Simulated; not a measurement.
Results of a calculation; reference values are marked as such.
All-electron atom: Th III in [Rn] 5f1 6d1.

Level of theory: non-relativistic Kohn-Sham, PBE, spin-unpolarised, spherical densities, point nucleus; relativity is left out, which matters for an element this heavy (a radial shooting solver on a logarithmic mesh with Libxc functionals).

Energy parts (eV):
part                       energy
total                  -662955.74
kinetic                 662819.37
electron-nucleus      -1571828.00
Hartree                 257470.28
exchange-correlation    -11417.38

Orbitals (lengths in bohr, moments of r in powers of bohr; r(max) is where P^2 peaks):
orbital  occ.  eigenvalue (eV)   r(max)       <r^4>   <1/r>
1s          2        -95970.38  0.01116   3.582e-07   89.44
2s          2        -16568.30  0.06041  0.00005630   21.19
2p          6        -16016.22  0.04676  0.00003494   21.23
3s          2        -4146.104   0.1635    0.001826   8.322
3p          6        -3877.626   0.1533    0.001588   8.285
3d         10        -3376.194   0.1196    0.001020   8.233
4s          2        -1036.562   0.3579     0.03609   3.747
4p          6        -913.8563   0.3548     0.03737   3.669
4d         10        -685.5213   0.3428     0.03959   3.514
4f         14        -370.4656   0.2929     0.04283   3.265
5s          2        -232.3042   0.7437      0.6660   1.716
5p          6        -185.8889   0.7689      0.8207   1.626
5d         10        -105.5402   0.8339       1.422   1.421
5f          1         -18.7282    1.080       12.72  0.9203
6s          2         -45.4120    1.608       16.76  0.7337
6p          6         -32.5916    1.766       27.44  0.6499
6d          1         -14.6177    2.313       117.6  0.4601

The highest occupied level is 6d at -14.618 eV. For comparison, the ionisation energy in NIST's Atomic Spectra Database is 18.32 eV (semi-empirical). In exact Kohn-Sham theory the highest level is minus the ionisation energy, but local and semilocal functionals leave it too shallow, through self-interaction and a potential that decays too fast; potentials with the right tail come closer. Virial ratio -V/T = 2.00021.

Beside tabulated values, note that spin-unpolarised runs miss the spin-polarisation part of the exchange energy of open shells.

Cost: the calculation behind this took 0.14 s of wall time on one thread (processor not recorded).
